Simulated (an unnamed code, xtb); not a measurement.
CH4NNaSi: which of two structures lies lower

Structure a is a singlet given by its coordinates and structure b is a singlet given by its coordinates. Both are isolated molecules in the gas phase, relaxed with PBE0-D3(BJ)/def2-SVP.

a (Å):

```xyz
8

C     1.1545    1.1265    1.0094
N    -0.7092    1.6024    3.1828
Na   -0.2899    3.1689    1.6469
Si    0.0089    0.5003    2.1786
H     1.4506    0.5307    0.1401
H     1.9491    1.8059    1.3532
H    -0.5084   -0.9046    2.0581
H    -1.2698    1.2835    3.9679
```

Close contacts (Å): C1–Na3 2.58, C1–Si4 1.75, N2–Na3 2.23, N2–Si4 1.65, Na3–Si4 2.74, C1–H5 1.09, C1–H6 1.10, N2–H8 1.02, Si4–H7 1.50.

b (Å):

```csv
atom,x (Å),y (Å),z (Å)
C,-0.2401,-1.4354,0.7652
N,0.5659,-0.6002,1.6093
Na,0.7722,0.3073,3.6043
Si,2.0154,0.1474,1.1971
H,0.1819,-1.5721,-0.2526
H,-0.3760,-2.4457,1.1982
H,-1.2619,-1.0266,0.6402
H,2.2888,-0.2566,-0.2743
```

Close contacts (Å): C1–N2 1.44, N2–Na3 2.20, N2–Si4 1.68, Na3–Si4 2.71, C1–H5 1.11, C1–H6 1.11, C1–H7 1.11, Si4–H8 1.55.

Estimate which is lower in electronic energy at CCSD(T)/def2-TZVP, and by roughly how much.

The CCSD(T)/def2-TZVP calculation puts structure a lower, by 0.375 eV.

The same difference at several levels:

```
               level              geometry  E(b) − E(a) (eV)  departure from the last row (eV)  job, with rough time for the two
            GFN2-xTB              GFN2-xTB              −0.636                            −1.011                      optimisation
           HF/STO-3G              GFN2-xTB              −0.531                            −0.906              single point, 0.24 s
  r2SCAN-D4/def2-SVP              GFN2-xTB              +0.209                            −0.166               single point, 3.3 s
PBE0-D3(BJ)/def2-SVP  PBE0-D3(BJ)/def2-SVP              +0.153                            −0.222                optimisation, 62 s
        HF/def2-TZVP  PBE0-D3(BJ)/def2-SVP              +0.382                            +0.007           part of the CCSD(T) run
       MP2/def2-TZVP  PBE0-D3(BJ)/def2-SVP              +0.509                            +0.134           part of the CCSD(T) run
   CCSD(T)/def2-TZVP  PBE0-D3(BJ)/def2-SVP              +0.375                                                  single point, 62 s
```

GFN2-xTB, HF/STO-3G put the two in the other order. The largest departure from CCSD(T)/def2-TZVP is that of GFN2-xTB, 1.011 eV.

With harmonic frequencies from PBE0-D3(BJ)/def2-SVP (ideal gas, rigid rotor, one conformer each, 400 K, 1 atm): on the last row, ΔE + ΔZPE = +0.442, ΔH = +0.430, ΔG = +0.418 eV.

The correlated steps freeze 8 core orbitals; the last core shell of Na is correlated, in a basis made for valence electrons. Mirror images aren't counted in ΔG. Codes used: unnamed code, xtb 6.7.1; the last row on 2 threads of Arm Neoverse V1 on a shared host.
